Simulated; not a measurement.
C8H14ClHfNO, SMILES `C[N](C)[Hf]1234([OH])([Cl])[C@@H]5[C@H]1[C@H]2[C@@]3(C)[C@@H]54`, 26 atoms. Total charge 0; spin multiplicity 1. Correlated methods include outer-core shells of Hf, which these sets cover unevenly. Hf takes the def2 core potential. All runs use 11 threads of an AMD EPYC 7R13 on a shared host and a whole NVIDIA H100 80 GB. Correlated methods freeze the cores.

Q: Give the basis size and wall time and peak host memory of each of these runs. RKS ωB97M-V/def2-SVP energy; RKS PBE0-D4/def2-TZVPP energy; RKS PBE0-D4/def2-TZVP relaxation (44 steps); RHF-CCSD(T)/def2-SVP energy; RKS r2SCAN0-D4/def2-TZVPP energy; direct RPA on PBE orbitals/def2-TZVPP energy; RKS PBE-QIDH (frozen core)/def2-TZVPP energy; RHF-MP2/def2-QZVPP energy; RKS r2SCAN-D4/def2-TZVPP energy and forces; RKS PBE0-D4/def2-QZVPP energy; RKS PBE0-D4/def2-SVP energy; RHF-CCSD(T)/def2-TZVPP energy. (An estimate is asked.)

A: The calculation gave: Other jobs shared the machine, so times are rough.

```csv
level,job,functions,wall time,peak host memory (GiB)
RKS r2SCAN0-D4/def2-TZVPP,energy,604,4.1 s,1.3
RKS PBE0-D4/def2-TZVPP,energy,604,4.7 s,1.2
RKS r2SCAN-D4/def2-TZVPP,energy and forces,604,6.5 s,1.3
RKS PBE0-D4/def2-SVP,energy,260,10 s,0.94
RHF-CCSD(T)/def2-SVP,energy,260,11 s,0.89
RKS PBE-QIDH (frozen core)/def2-TZVPP,energy,604,11 s,4
RKS ωB97M-V/def2-SVP,energy,260,14 s,1.1
RKS PBE0-D4/def2-QZVPP,energy,1141,16 s,1.8
RHF-MP2/def2-QZVPP,energy,1141,17 s,2
direct RPA on PBE orbitals/def2-TZVPP,energy,604,18 s,4.1
RKS PBE0-D4/def2-TZVP,relaxation (44 steps),471,82 s,1.4
RHF-CCSD(T)/def2-TZVPP,energy,604,120 s,3.8
```
